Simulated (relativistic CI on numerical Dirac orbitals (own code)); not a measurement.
## Bk LXXIII: computed level list

These numbers are calculated, not measured: Dirac-Coulomb-Breit CI, separate exchange-only KLI orbitals for each configuration, model QED (radiative potential, 1s self-energy scaled to tabulated hydrogen-like ionisation energies), unscaled Slater integrals (own radial code, finite nucleus).

Configurations in the expansion (outside the closed core [Ne]): 3s²3p⁶3d⁷, 3s²3p⁵3d⁸, 3s²3p⁴3d⁹, 3s3p⁶3d⁸, 3p⁶3d⁹, 3s3p⁵3d⁹, 3s²3p⁶3d⁶4s, 3s²3p⁶3d⁶4p, 3s²3p⁴3d⁸4s, 3s²3p⁶3d⁶4d, 3s²3p⁵3d⁷4s, 3s²3p⁴3d⁸4p, 3s²3p⁶3d⁶4f, 3s²3p⁵3d⁷4p, 3s²3p⁶3d⁵4s², 3s3p⁶3d⁷4s. Levels of other configurations are missing.

The lowest level is 3s²3p⁶3d⁷ ⁴F9/2, with 52 % of that term; Hund's rules for 3s²3p⁶3d⁷ give ⁴F with J = 9/2, in agreement.

```
No.  Configuration  Term     J   E (eV)    %  Lifetime (s)                 jj configuration (%)
  1      3s²3p⁶3d⁷    ⁴F   9/2     0.00   52                                      3d5/2^3 (100)
  2      3s²3p⁶3d⁷    ²P   3/2    19.37   49                                      3d5/2^3 (100)
  3      3s²3p⁶3d⁷    ²D   5/2    31.05   53      3.25e-02                         3d5/2^3 (99)
  4      3s²3p⁶3d⁷    ⁴F   7/2   245.31   81      5.14e-09                3d3/2^3 3d5/2^4 (100)
  5      3s²3p⁶3d⁷    ⁴F   9/2   253.13   41      9.69e-09                3d3/2^3 3d5/2^4 (100)
  6      3s²3p⁶3d⁷    ⁴P   3/2   260.38   38      5.43e-09                3d3/2^3 3d5/2^4 (100)
  7      3s²3p⁶3d⁷    ⁴P   5/2   263.89   53      9.76e-09                3d3/2^3 3d5/2^4 (100)
  8      3s²3p⁶3d⁷    ²H  11/2   264.48  100      1.15e-07                3d3/2^3 3d5/2^4 (100)
  9      3s²3p⁶3d⁷    ²P   1/2   264.65   52      7.93e-09                3d3/2^3 3d5/2^4 (100)
 10      3s²3p⁶3d⁷    ²F   7/2   277.00   63      4.72e-08                3d3/2^3 3d5/2^4 (100)
 11      3s²3p⁶3d⁷    ²F   5/2   282.17   57      2.02e-08                3d3/2^3 3d5/2^4 (100)
 12      3s²3p⁶3d⁷    ²D   3/2   310.12   89      1.76e-08                3d3/2^3 3d5/2^4 (100)
 13      3s²3p⁶3d⁷    ⁴F   5/2   499.82   70      2.98e-09                3d3/2^2 3d5/2^5 (100)
 14      3s²3p⁶3d⁷    ⁴P   3/2   506.78   37      3.51e-09                3d3/2^2 3d5/2^5 (100)
 15      3s²3p⁶3d⁷    ²H   9/2   511.07   55      5.71e-09                3d3/2^2 3d5/2^5 (100)
 16      3s²3p⁶3d⁷    ⁴P   1/2   514.46   52      4.67e-09                3d3/2^2 3d5/2^5 (100)
 17      3s²3p⁶3d⁷    ²G   7/2   514.75   48      5.70e-09                3d3/2^2 3d5/2^5 (100)
 18      3s²3p⁶3d⁷    ²D   5/2   552.24   63      4.99e-09                3d3/2^2 3d5/2^5 (100)
 19     3p⁵3d⁸(3F)   ⁴G°  11/2   740.51   86      3.13e-12                 3p3/2^3 3d5/2^4 (99)
 20     3p⁵3d⁸(1D)   ²D°   5/2   757.74   55      7.83e-13                3p3/2^3 3d5/2^4 (100)
 21     3p⁵3d⁸(1D)   ²F°   7/2   759.73   53      1.43e-12                3p3/2^3 3d5/2^4 (100)
 22      3s²3p⁶3d⁷    ²D   3/2   763.90   48      2.38e-09                  3d3/2 3d5/2^6 (100)
 23     3p⁵3d⁸(3F)   ⁴F°   9/2   767.17   56      2.98e-13                3p3/2^3 3d5/2^4 (100)
 24     3p⁵3d⁸(1D)   ²P°   1/2   785.74   56      2.39e-13                3p3/2^3 3d5/2^4 (100)
 25     3p⁵3d⁸(3F)   ²F°   7/2   805.24   43      1.37e-13                 3p3/2^3 3d5/2^4 (99)
 26     3p⁵3d⁸(1S)   ²P°   3/2   807.45   60      5.49e-13                3p3/2^3 3d5/2^4 (100)
 27     3p⁵3d⁸(3F)   ²D°   5/2   809.17   57      2.53e-13                3p3/2^3 3d5/2^4 (100)
 28     3p⁵3d⁸(1S)   ²P°   3/2   822.74   45      1.48e-13                 3p3/2^3 3d5/2^4 (99)
 29     3p⁵3d⁸(3F)   ⁴G°   9/2   996.34   64      7.92e-13        3p3/2^3 3d3/2^3 3d5/2^5 (100)
 30     3p⁵3d⁸(3F)   ⁴F°   7/2  1004.37   33      5.76e-13        3p3/2^3 3d3/2^3 3d5/2^5 (100)
 31     3p⁵3d⁸(3P)   ⁴P°   5/2  1021.30   47      4.66e-13        3p3/2^3 3d3/2^3 3d5/2^5 (100)
 32     3p⁵3d⁸(3F)   ²D°   3/2  1022.10   44      2.99e-13         3p3/2^3 3d3/2^3 3d5/2^5 (99)
 33     3p⁵3d⁸(3F)   ⁴D°   5/2  1022.40   49      3.53e-13        3p3/2^3 3d3/2^3 3d5/2^5 (100)
 34     3p⁵3d⁸(3P)   ²S°   1/2  1023.65   36      2.92e-13        3p3/2^3 3d3/2^3 3d5/2^5 (100)
 35     3p⁵3d⁸(1G)   ²H°  11/2  1023.98   86      6.88e-13         3p3/2^3 3d3/2^3 3d5/2^5 (99)
 36     3p⁵3d⁸(1G)   ²G°   7/2  1030.93   48      3.25e-13        3p3/2^3 3d3/2^3 3d5/2^5 (100)
 37     3p⁵3d⁸(3P)   ²D°   5/2  1044.35   34      1.81e-13         3p3/2^3 3d3/2^3 3d5/2^5 (99)
 38     3p⁵3d⁸(1G)   ²G°   7/2  1048.80   37      1.54e-13         3p3/2^3 3d3/2^3 3d5/2^5 (98)
 39     3p⁵3d⁸(3P)   ⁴S°   3/2  1052.08   40      1.64e-13         3p3/2^3 3d3/2^3 3d5/2^5 (99)
 40     3p⁵3d⁸(1G)   ²G°   9/2  1053.09   65      1.62e-13        3p3/2^3 3d3/2^3 3d5/2^5 (100)
 41     3p⁵3d⁸(3P)   ²D°   3/2  1066.67   55      2.09e-13         3p3/2^3 3d3/2^3 3d5/2^5 (99)
 42     3p⁵3d⁸(1G)   ²F°   5/2  1071.77   74      2.15e-13        3p3/2^3 3d3/2^3 3d5/2^5 (100)
 43     3p⁵3d⁸(3P)   ²P°   1/2  1074.06   66      2.36e-13         3p3/2^3 3d3/2^3 3d5/2^5 (99)
 44     3p⁵3d⁸(3F)   ⁴D°   3/2  1271.51   29      2.42e-13        3p3/2^3 3d3/2^2 3d5/2^6 (100)
 45     3p⁵3d⁸(3F)   ²G°   7/2  1282.61   37      2.38e-13         3p3/2^3 3d3/2^2 3d5/2^6 (99)
 46     3p⁵3d⁸(3F)   ⁴D°   1/2  1283.36   64      2.21e-13         3p3/2^3 3d3/2^2 3d5/2^6 (99)
 47     3p⁵3d⁸(1D)   ²D°   5/2  1283.87   29      2.29e-13         3p3/2^3 3d3/2^2 3d5/2^6 (99)
 48     3p⁵3d⁸(1S)   ²P°   3/2  1320.61   47      2.35e-13         3p3/2^3 3d3/2^2 3d5/2^6 (99)
 49     3p⁴(1D)3d⁹    ²F   7/2  1532.30   50      1.81e-13                3p3/2^2 3d5/2^5 (100)
 50     3p⁴(3P)3d⁹    ⁴F   9/2  1534.86   68      1.61e-13                3p3/2^2 3d5/2^5 (100)
 51     3p⁴(3P)3d⁹    ²P   1/2  1549.57   70      1.44e-13                3p3/2^2 3d5/2^5 (100)
 52     3p⁴(1S)3d⁹    ²D   5/2  1576.43   70      1.64e-13                3p3/2^2 3d5/2^5 (100)
 53     3p⁴(3P)3d⁹    ²P   3/2  1587.29   47      9.57e-14                 3p3/2^2 3d5/2^5 (99)
 54     3p⁴(1S)3d⁹    ²D   5/2  1592.92   50      8.23e-14                 3p3/2^2 3d5/2^5 (98)
 55     3p⁴(3P)3d⁹    ⁴P   3/2  1803.07   29      1.15e-13        3p3/2^2 3d3/2^3 3d5/2^6 (100)
 56     3p⁴(3P)3d⁹    ²F   7/2  1813.00   36      1.17e-13        3p3/2^2 3d3/2^3 3d5/2^6 (100)
 57     3p⁴(3P)3d⁹    ⁴P   1/2  1815.61   57      1.08e-13        3p3/2^2 3d3/2^3 3d5/2^6 (100)
 58     3p⁴(1D)3d⁹    ²F   5/2  1816.42   35      1.12e-13         3p3/2^2 3d3/2^3 3d5/2^6 (98)
 59     3p⁴(1S)3d⁹    ²D   3/2  1845.61   71      1.09e-13         3p3/2^2 3d3/2^3 3d5/2^6 (99)
 60     3p⁵3d⁸(3F)   ⁴D°   7/2  2030.57   45      1.96e-14          3p1/2 3p3/2^4 3d5/2^4 (100)
 61     3p⁵3d⁸(3F)   ²G°   9/2  2043.31   46      1.80e-14          3p1/2 3p3/2^4 3d5/2^4 (100)
 62     3p⁵3d⁸(1D)   ²P°   3/2  2047.46   31      1.93e-14          3p1/2 3p3/2^4 3d5/2^4 (100)
 63     3p⁵3d⁸(1D)   ²F°   5/2  2054.39   40      1.83e-14          3p1/2 3p3/2^4 3d5/2^4 (100)
 64     3p⁵3d⁸(1S)   ²P°   1/2  2083.74   67      1.87e-14          3p1/2 3p3/2^4 3d5/2^4 (100)
 65     3p⁵3d⁸(3F)   ⁴G°   7/2  2255.05   47      3.90e-14  3p1/2 3p3/2^4 3d3/2^3 3d5/2^5 (100)
 66     3p⁵3d⁸(3F)   ⁴F°   5/2  2256.66   25      3.79e-14  3p1/2 3p3/2^4 3d3/2^3 3d5/2^5 (100)
 67     3p⁵3d⁸(3P)   ⁴D°   3/2  2264.83   40      3.89e-14  3p1/2 3p3/2^4 3d3/2^3 3d5/2^5 (100)
 68     3p⁵3d⁸(3P)   ⁴P°   1/2  2269.38   50      3.95e-14  3p1/2 3p3/2^4 3d3/2^3 3d5/2^5 (100)
 69     3p⁵3d⁸(1G)   ²H°   9/2  2273.72   62      4.06e-14  3p1/2 3p3/2^4 3d3/2^3 3d5/2^5 (100)
 70     3p⁵3d⁸(3F)   ²D°   5/2  2307.91   31      1.65e-14  3p1/2 3p3/2^4 3d3/2^3 3d5/2^5 (100)
```

Energies count from the lowest computed level; ° marks odd parity; lifetimes are radiative, by E1, M1, E2, M2 decay to levels of this space only; some are left blank where a channel outside the calculation adds to the decay or the decay crosses a small, uncertain gap. Percentages are summed over parent terms; the parents shown are those of the largest component, closed shells are left out there. Filled j subshells are mostly left out of the jj labels.

The mean weight of the leading LS term, summed over parents, in these 70 levels is 52 %, and that of the leading jj configuration (from the same eigenvectors) 100 %, so jj coupling describes them better and the LS labels are nominal.

At this charge energies of transitions that change n are usually good to better than 1 %, and those within a shell (Δn = 0) to a few per cent.

LS names give the leading component of a level, which can be under half, so a name can repeat, a term be missing and a line seem to break the LS rules.

Timing: the run behind this took 1 s of wall time on one thread (processor not recorded).
